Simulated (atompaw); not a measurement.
**Building the PAW (atompaw) potential for Ac (Z = 89) (LDA (PW92), scalar-relativistic).**

Input for atompaw 4.2.0.5:

```
Ac 89
LDA-PW scalarrelativistic loggrid 2001 logderivrange -5 5 251
7 7 6 4 0 0
7 0 1.5
7 1 0
6 2 1.5
0 0 0
c
c
c
c
c
v
v
c
c
c
c
v
v
c
c
c
v
c
3
3.00 2.45 2.45 2.80
n
n
y
0.2
n
y
0.15
y
0.9
n
custom rrkj gramschmidtortho sinc
4 0 vpsmatchnc
2.55
2.30
3.00
3.00
3.00
3.00
3.00
3.00
PWSCFOUT
UPFDX 0.0125d0 UPFXMIN -7.d0 UPFZMESH 89.d0
END
```

Command:

```bash
atompaw < Ac.input > Ac.log
```

Output (summary file):

```
[... start of the log left out ...]
         rc =    3.0072825035512536
        irc =         1527
   rc_shape =    2.4603336230189008
    rc_vloc =    2.4603336230189008
    rc_core =    2.8061581065674051
   Vloc: VPS match (norm-conservation) with l= 4;e=   0.0000E+00
   Projector type: RRKJ pseudization + Gram-Schmidt ortho.
   Sinc^2 compensation charge shape zeroed at   2.4603E+00

 Number of basis functions     8
 No.   n  nodes  l      Energy         Cp coeff         Occ
  1    6    5    0   -0.2969974E+01  0.1000000E+01  0.2000000E+01
  2    7    6    0   -0.2895191E+00  0.1509735E-01  0.1500000E+01
  3    6    4    1   -0.1460394E+01  0.1000000E+01  0.6000000E+01
  4    7    5    1   -0.8752001E-01 -0.1053804E+00  0.0000000E+00
  5    6    3    2   -0.1586491E+00  0.1000000E+01  0.1500000E+01
  6  999    4    2    0.2000000E+00  0.3386317E-02  0.0000000E+00
  7  999    1    3    0.1500000E+00  0.1000000E+01  0.0000000E+00
  8  999    2    3    0.9000000E+00 -0.2766720E+00  0.0000000E+00

 Eigenvalues of overlap operator (in the basis of projectors):
    1       -5.68410086E-01
    2       -8.27461579E-02
    3        7.32160389E-02
    4        1.28164932E-01
    5        5.29443515E-01
    6        5.88113624E+00
    7        1.16035643E+01
    8        1.93398203E+05

The overlap operator has at least one negative eigenvalue!
It might be not positive definite...
Program is stopping.
This probably means that your projectors are too similar
or that your PAW basis is incomplete.
Advice: try to change your input parameters (f.i. : reference energies).
```

The run stopped because the overlap operator built from these waves and projectors is not positive definite.

The run took about 43 s on one core of a shared server CPU.
